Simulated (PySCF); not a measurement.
## C6H19NTi2: core ionisation energies

Species: [(Me)3Ti]2NH, C6H19NTi2 (singlet state).
Bonds: Ti1–C2, Ti1–C3, Ti1–C4, Ti1–N5, N5–Ti6, Ti6–C7, Ti6–C8, Ti6–C9. Hydrogens: H10, H11, H12 on C2; H13, H14, H15 on C3; H16, H17, H18 on C4; H19 on N5; H20, H21, H22 on C7; H23, H24, H25 on C8; H26, H27, H28 on C9.

Theory: delta-SCF UKS SCAN, pcX-2 on the ionised atom (unc-x2c-TZVPall on a metal), pcseg-1 elsewhere, spin-free X2C (PySCF). Binding energies are ΔSCF values: E(core-ionised, relaxed orbitals) − E(ground state) at a fixed geometry, referred to the vacuum level.

**Question.** List the computed XPS lines with their assignment.

**Answer.** 
```csv
atom(s),bonded to,level,binding energy (eV),2p1/2 (eV),count
Ti1/Ti6,N and 3 C,Ti 2p3/2,461.27,466.99,2
C2 (×6),3 H and Ti,C 1s,289.01,–,6
N5,H and 2 Ti,N 1s,402.92,–,1
```

**Question.** Express the binding energy of N 1s of N5 in atomic units and per mole.

**Answer.** 402.92 eV = 14.8070 Eh = 38876 kJ/mol.

One atom of each set of topologically equivalent atoms was ionised and stands for the set; in this conformer not all members are related by symmetry, and their own values weren't computed. Spin contamination (⟨S²⟩ against 0.75 for a pure doublet) is marked for Ti 2p3/2 of Ti1/Ti6 (0.94), which makes this value less certain. For 2p shells one spin-free hole was relaxed; a mean-field spin–orbit operator and the ground-state splitting of the three 2p orbitals were then diagonalised within the shell. The shell's mean is (2 × 2p3/2 + 2p1/2)/3, and the degeneracies 2j + 1 give areas of 2:1. 2p1/2 minus 2p3/2 (ligand field included): Ti 5.72 eV. Satellites of the metal's 2p lines aren't described. Geometry: PBE0-D3(BJ)/def2-SVP; no solvent, vibrations or thermal averaging. Metal 2p energies of this one-determinant scheme are less reliable than its 1s energies.

On an Intel Xeon Platinum 8488C with 2 threads, shared host, this took 92 s wall, 3.7 min CPU and 1.7 GiB of memory at its peak.
